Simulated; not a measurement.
Geometry optimisation, DFT LDA, scalar-relativistic, plane waves, PAW.

The input (input.yaml):

```yaml
crystal:
  lattice:
    - [5.048742, 0.0, 0.0]
    - [0.0, 5.048742, 0.0]
    - [0.0, 0.0, 16.379219]
  atoms:
    - { symbol: H, position: [0.4277868, 0.0, 0.061053] }
    - { symbol: H, position: [0.0722132, 0.0, 0.061053] }
    - { symbol: H, position: [0.9277868, 0.0, 0.061053] }
    - { symbol: H, position: [0.5722132, 0.0, 0.061053] }
    - { symbol: H, position: [0.4277868, 0.5, 0.061053] }
    - { symbol: H, position: [0.0722132, 0.5, 0.061053] }
    - { symbol: H, position: [0.9277868, 0.5, 0.061053] }
    - { symbol: H, position: [0.5722132, 0.5, 0.061053] }
    - { symbol: C, position: [0.25, 0.0, 0.0998033] }
    - { symbol: C, position: [0.75, 0.0, 0.0998033] }
    - { symbol: C, position: [0.25, 0.5, 0.0998033] }
    - { symbol: C, position: [0.75, 0.5, 0.0998033] }
    - { symbol: C, position: [0.25, 0.25, 0.1542931] }
    - { symbol: C, position: [0.75, 0.25, 0.1542931] }
    - { symbol: C, position: [0.25, 0.75, 0.1542931] }
    - { symbol: C, position: [0.75, 0.75, 0.1542931] }
    - { symbol: C, position: [0.0, 0.25, 0.2087829] }
    - { symbol: C, position: [0.5, 0.25, 0.2087829] }
    - { symbol: C, position: [0.0, 0.75, 0.2087829] }
    - { symbol: C, position: [0.5, 0.75, 0.2087829] }
    - { symbol: C, position: [0.0, 0.0, 0.2632726] }
    - { symbol: C, position: [0.5, 0.0, 0.2632726] }
    - { symbol: C, position: [0.0, 0.5, 0.2632726] }
    - { symbol: C, position: [0.5, 0.5, 0.2632726] }
    - { symbol: C, position: [0.25, 0.0969069, 0.3116571] }
    - { symbol: C, position: [0.75, 0.0969069, 0.3116571] }
    - { symbol: C, position: [0.25, 0.4030931, 0.3116571] }
    - { symbol: C, position: [0.75, 0.4030931, 0.3116571] }
    - { symbol: F, position: [0.75, 0.0029122, 0.3894703] }
    - { symbol: F, position: [0.25, 0.4970878, 0.3894703] }
    - { symbol: F, position: [0.75, 0.4970878, 0.3894703] }
    - { symbol: C, position: [0.9026922, 0.4922436, 0.4584601], spin: 1.0 }
magnetization:
  spin_polarized: true
basis:
  ecutwfc: 420.0
kpoints:
  mp_grid: { grid: [2, 2, 1] }
hamiltonian:
  xc: lda
  pseudopotentials: { kind: paw, paw: { folder: soft_1 } }
scf:
  occupations: { method: gaussian, width: 0.02 }
  lower_state_search: "off"
relax:
  f_tol: 0.03
  max_steps: 60
  adjacent_minimum: "off"
  constraints: [{ sites: [0, 1, 2, 3, 4, 5, 6, 7, 8, 9, 10, 11, 12, 13, 14, 15] }]
output:
  write_density: true
  write_potential: true
  elf: true
  volumetric_format: npy
```

Launched with:

```bash
$ dft run input.yaml --threads 2 --pin off --max-ram 5120MiB --backend cpu --events-out ev --progress --plain --runs-dir out
```

Where does it end, and by what steps?

The run converged. Limits of this set-up: coarse k mesh, thin slab, slab without dipole correction, PAW files made for another functional. After 25 steps the energy has fallen by 6.401 eV; C32 moved furthest, 3.16 Å. Parted: F31–C32 (1.37 → 3.54 Å). Joined: C25–C32 (3.58 → 1.45 Å).

```json
{"step": "0", "energy less start (eV)": "0.0000", "largest force component (eV/Å)": "4.624", "accepted": "yes"}
{"step": "1", "energy less start (eV)": "-1.5517", "largest force component (eV/Å)": "2.542", "accepted": "yes"}
{"step": "2", "energy less start (eV)": "-1.9212", "largest force component (eV/Å)": "0.705", "accepted": "yes"}
{"step": "3", "energy less start (eV)": "-1.9990", "largest force component (eV/Å)": "0.553", "accepted": "yes"}
{"step": "4", "energy less start (eV)": "-2.0293", "largest force component (eV/Å)": "0.705", "accepted": "yes"}
{"step": "5", "energy less start (eV)": "-2.0779", "largest force component (eV/Å)": "0.521", "accepted": "yes"}
{"step": "6", "energy less start (eV)": "-2.0972", "largest force component (eV/Å)": "0.364", "accepted": "yes"}
{"step": "7", "energy less start (eV)": "-2.1009", "largest force component (eV/Å)": "0.174", "accepted": "yes"}
{"step": "8", "energy less start (eV)": "-2.1155", "largest force component (eV/Å)": "0.132", "accepted": "yes"}
{"step": "9", "energy less start (eV)": "-2.1303", "largest force component (eV/Å)": "0.204", "accepted": "yes"}
{"step": "10", "energy less start (eV)": "-2.1731", "largest force component (eV/Å)": "0.384", "accepted": "yes"}
{"step": "11", "energy less start (eV)": "-2.2700", "largest force component (eV/Å)": "0.622", "accepted": "yes"}
{"step": "12", "energy less start (eV)": "-2.5176", "largest force component (eV/Å)": "1.098", "accepted": "yes"}
{"step": "13", "energy less start (eV)": "-2.9751", "largest force component (eV/Å)": "1.720", "accepted": "yes"}
{"step": "14", "energy less start (eV)": "-3.5231", "largest force component (eV/Å)": "2.101", "accepted": "yes"}
{"step": "15", "energy less start (eV)": "-4.1458", "largest force component (eV/Å)": "2.309", "accepted": "yes"}
{"step": "16", "energy less start (eV)": "-4.7936", "largest force component (eV/Å)": "2.318", "accepted": "yes"}
{"step": "17", "energy less start (eV)": "-5.4443", "largest force component (eV/Å)": "1.814", "accepted": "yes"}
{"step": "18", "energy less start (eV)": "-5.8341", "largest force component (eV/Å)": "0.965", "accepted": "yes"}
{"step": "19", "energy less start (eV)": "-6.0884", "largest force component (eV/Å)": "0.976", "accepted": "yes"}
{"step": "20", "energy less start (eV)": "-6.2916", "largest force component (eV/Å)": "0.459", "accepted": "yes"}
{"step": "21", "energy less start (eV)": "-6.3824", "largest force component (eV/Å)": "0.440", "accepted": "yes"}
{"step": "22", "energy less start (eV)": "-6.3868", "largest force component (eV/Å)": "0.579", "accepted": "yes"}
{"step": "23", "energy less start (eV)": "-6.4001", "largest force component (eV/Å)": "0.096", "accepted": "yes"}
{"step": "24", "energy less start (eV)": "-6.4010", "largest force component (eV/Å)": "0.044", "accepted": "yes"}
{"step": "25", "energy less start (eV)": "-6.4011", "largest force component (eV/Å)": "0.008", "accepted": "yes"}
```

```xyz
32
Lattice="5.0487 0.0000 0.0000 0.0000 5.0487 0.0000 0.0000 0.0000 16.3792" Properties=species:S:1:pos:R:3
H 2.160 0.000 1.000
H 0.365 0.000 1.000
H 4.684 0.000 1.000
H 2.889 0.000 1.000
H 2.160 2.524 1.000
H 0.365 2.524 1.000
H 4.684 2.524 1.000
H 2.889 2.524 1.000
C 1.262 0.000 1.635
C 3.787 0.000 1.635
C 1.262 2.524 1.635
C 3.787 2.524 1.635
C 1.262 1.262 2.527
C 3.787 1.262 2.527
C 1.262 3.787 2.527
C 3.787 3.787 2.527
C 0.001 1.259 3.345
C 2.523 1.259 3.345
C 0.001 3.787 3.474
C 2.524 3.787 3.474
C -0.005 0.072 4.295
C 2.529 0.072 4.295
C 0.000 2.447 4.304
C 2.524 2.447 4.304
C 1.262 0.433 5.152
C 3.787 0.440 5.087
C 1.262 2.095 5.103
C 3.787 2.072 5.101
F 3.786 -0.012 6.355
F 1.262 2.592 6.364
F 3.787 2.508 6.366
C 6.311 0.038 6.544
```

The run took 5.2 min on 2 threads of Arm Neoverse V1, with other jobs on the host, peak memory 0.85 GiB.
